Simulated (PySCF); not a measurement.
# Name the molecule from its bond curve

A diatomic of charge 0 contains At. Its singlet curve at PBE0 in a triple-zeta basis (scalar-relativistic core potentials, PySCF), in eV from the separated fragments:

```csv
R (Å),E (eV)
1.733,-1.336
1.813,-2.140
1.894,-2.567
1.955,-2.712
2.015,-2.747
2.075,-2.701
2.156,-2.550
2.257,-2.269
2.378,-1.863
2.539,-1.289
```

The fit gives ωe = 598 cm⁻¹ and the rotational constant Bₑ = 0.2400 cm⁻¹.

Which atom is the partner?

The minimum lies at 2.008 Å, so the reduced mass is 16.8576 u Å² cm⁻¹/(Bₑ·Re²) = 17.42 u. With At at 209.99 u the partner weighs about 19.0 u: F. The molecule is AtF.

Spin–orbit coupling is left out, which matters for elements this heavy, above all for dissociation energies.
